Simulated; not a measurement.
Reactions of `FCC(F)=C(F)F`.

Computed with an electronic-structure code on PBE0-D4/def2-TZVP structures; ΔE is electronic, products minus reactants. CCSD(T)/CBS adds triple-zeta CCSD(T) − MP2 to the extrapolated MP2 energy (def2 sets, frozen cores). This one scheme is used for every species, atoms too. DFT in def2-TZVPP. Open shells (•) are unrestricted, without spin–orbit coupling. Spin–orbit coupling would lower the free atoms: a little for C, F. def2 core potentials past Kr. For I outer-core shells are correlated without core-valence functions, so the limit isn't a true one: a few kJ/mol of doubt a bond, and 10 to 20 or more in all where bonds break to atoms. Scalar relativity is left out up to krypton. Each species was taken in one conformer, which may not be the lowest.

| reaction | revPBE-D4 (kcal/mol) | ωB97M-V (kcal/mol) | HF/CBS(def2) (kcal/mol) |
| --- | --- | --- | --- |
| `FCC(F)=C(F)F` + H₂O → `OC(F)=C(F)F` + `CF` | 10.8 | 11.2 | 9.0 |
| `FCC(F)=C(F)F` + `[NH2][ZnH]` → `[NH2][Zn][CH2]F` + `FC=C(F)F` | 4.3 | 4.7 | 5.8 |
| `FCC(F)=C(F)F` + `[AlH2][I]` → `F[CH2][AlH][I]` + `FC=C(F)F` | 0.8 | 0.9 | 2.3 |
| `FCC(F)=C(F)F` + H₂ → `FCC=C(F)F` + H–F | -26.8 | -29.0 | -32.3 |
| `FCC(F)=C(F)F` → 3 C• + 4 F• + 2 H• | 900.0 | 892.5 | 606.4 |
| `FCC(F)=C(F)F` + H–F → `FC(F)=C(F)F` + `CF` | 15.7 | 15.8 | 12.9 |

(1) Give the CCSD(T)/CBS values in the same order. (An estimate is asked.)

Largest T1 diagnostic: 0.016, for `[NH2][ZnH]`.

Answers

(1) The calculation gave: 12.9, 3.3, 0.6, -32.1, 886.0, 18.5 kcal/mol.

Wall times of runs on species here (2 to 9 atoms): revPBE-D4/def2-TZVPP single point (13 runs), 0.1 to 2.2 s each; PBE0-D4/def2-TZVPP single point (13 runs), 0.05 to 3.2 s each; PBE0-D4/def2-TZVP relaxation (13 runs), 0.15 s to 2.4 min each; PBE0-D4/def2-TZVP vibrational analysis (13 runs), 0.15 s to 2.1 min each. They ran on 2 to 4 threads of various Arm Neoverse and Intel Xeon processors (where recorded). Some hosts were shared, so the times are rough. The program was a development build.
